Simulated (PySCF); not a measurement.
C5H9O2, charge +1, singlet, at a GFN2-xTB geometry; CCSD/STO-3G in PySCF.

Starting point, a job that works:

PySCF was given this input:
```python
from pyscf import gto, scf, cc

mol = gto.Mole()
mol.atom = '''
    C    -2.48553592    0.48909195    0.71341583
    C    -1.22323691    0.15553164    0.01904527
    O    -1.25536073   -0.16408523   -1.24201655
    C    -0.00559831    0.17735760    0.69281024
    C     1.22217629   -0.12344282    0.11028633
    C     2.47256752   -0.07506497    0.89831110
    O     1.27456341   -0.44971797   -1.14834985
    H    -2.32769863    0.74201702    1.75626026
    H    -3.17634971   -0.35487903    0.65755391
    H    -2.97374805    1.33074930    0.21759676
    H    -2.14528276   -0.15517639   -1.63306037
    H    -0.01394516    0.44488625    1.73503409
    H     3.14866694    0.67142209    0.47551487
    H     2.29381265    0.16938546    1.93981243
    H     2.98862140   -1.03573483    0.84440969
    H     2.17006599   -0.64308475   -1.47340301
'''
mol.basis = 'sto-3g'
mol.charge = 1
mol.verbose = 4
mol.build()

mf = scf.RHF(mol)
mf.kernel()

mycc = cc.CCSD(mf)
mycc.kernel()
print('E(CCSD) = %.10f' % mycc.e_tot)
mf.analyze()
```

It converges to -340.19709 Eh.

Edit:
```diff
 mf = scf.RHF(mol)
-mf.kernel()
```

### Question
What happens when this is run?

### Answer
The SCF wasn't run ahead of the correlated step. The program accepts it and gives the same energy as the correct input, -340.19709 Eh, so here the slip does no harm.

Edit:
```diff
 mol.atom = '''
-    C    -2.48553592    0.48909195    0.71341583
-    C    -1.22323691    0.15553164    0.01904527
-    O    -1.25536073   -0.16408523   -1.24201655
-    C    -0.00559831    0.17735760    0.69281024
-    C     1.22217629   -0.12344282    0.11028633
-    C     2.47256752   -0.07506497    0.89831110
-    O     1.27456341   -0.44971797   -1.14834985
-    H    -2.32769863    0.74201702    1.75626026
-    H    -3.17634971   -0.35487903    0.65755391
-    H    -2.97374805    1.33074930    0.21759676
-    H    -2.14528276   -0.15517639   -1.63306037
-    H    -0.01394516    0.44488625    1.73503409
-    H     3.14866694    0.67142209    0.47551487
-    H     2.29381265    0.16938546    1.93981243
-    H     2.98862140   -1.03573483    0.84440969
-    H     2.17006599   -0.64308475   -1.47340301
+C    -4.69698216    0.92424984    1.34816053
+C    -2.31158275    0.29391220    0.03599034
+O    -2.37228797   -0.31007615   -2.34707112
+C    -0.01057927    0.33515729    1.30922161
+C     2.30957846   -0.23327312    0.20841096
+C     4.67247544   -0.14185223    1.69756195
+O     2.40857577   -0.84984380   -2.17006671
+H    -4.39871291    1.40220895    3.31885089
+H    -6.00243103   -0.67062417    1.24259680
+H    -5.61956938    2.51475172    0.41119828
+H    -4.05399688   -0.29324088   -3.08603684
+H    -0.02635253    0.84071317    3.27873925
+H     5.95011817    1.26880386    0.89859287
+H     4.33467769    0.32009213    3.66571423
+H     5.64767594   -1.95725517    1.59570305
+H     4.10083039   -1.21525405   -2.78432816
 '''
```

### Question
What happens when this is run?

### Answer
Coordinates in bohr were typed where the program reads ångström. The run doesn't converge: `CCSD not converged`.

Edit:
```diff
-    H     2.17006599   -0.64308475   -1.47340301
 '''
```

### Question
Predict the outcome of the edited job.

### Answer
The line of atom 16 (H) was lost. The program stops before any SCF cycle: `RuntimeError: Electron number 53 and spin 0 are not consistent`.
